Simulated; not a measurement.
Effect of the nuclear size on neutral meitnerium, [Rn] 5f14 6d7 7s2. All-electron calculation, Dirac Kohn-Sham, BLYP, spin-unpolarised, spherical densities, finite nucleus; open shells are shared between the two j in proportion to 2j + 1; Fermi nuclear charge, rms radius 6.02 fm. Program: a radial shooting solver on a logarithmic mesh with Libxc functionals. The rms radius is varied about that value; shifts are against it.

rms radius (fm)  total energy shift (eV)  density at nucleus (e/bohr^3)  1s1/2 shift (meV)  2s1/2 shift (meV)  6s1/2 shift (meV)  6p1/2 shift (meV)  7s1/2 shift (meV)  6d5/2 shift (meV)  7p1/2 (empty) shift (meV)
5.0805                              -581                      3.097e+07            -210000             -43200               -196              -19.6              -18.4               7.88                       1.15
5.5802                              -274                      2.856e+07             -98900             -20300              -92.2              -9.26              -8.66               3.71                      0.539
6.0196                                 0                      2.675e+07              0.000              0.000              0.000              0.000              0.000              0.000                      0.000
6.2182                               125                      2.601e+07              45100               9250               41.9               4.24               3.94              -1.69                     -0.245
7.1031                               687                      2.318e+07             248000              50900                231               23.5               21.6              -9.32                      -1.34

Slopes of the eigenvalues against <r^2> in GHz/fm^2, as finite differences over the two radii next to the reference (eigenvalue slopes, not the field-shift constants of lines): 1s1/2 4630000, 2s1/2 950000, 6s1/2 4310, 6p1/2 434, 7s1/2 405, 6d5/2 -174, 7p1/2 (empty) -25.2.

Cost: 5 timed runs behind this needed 0.24 to 0.25 s of wall time each (median 0.24 s), on one thread (processor not recorded).
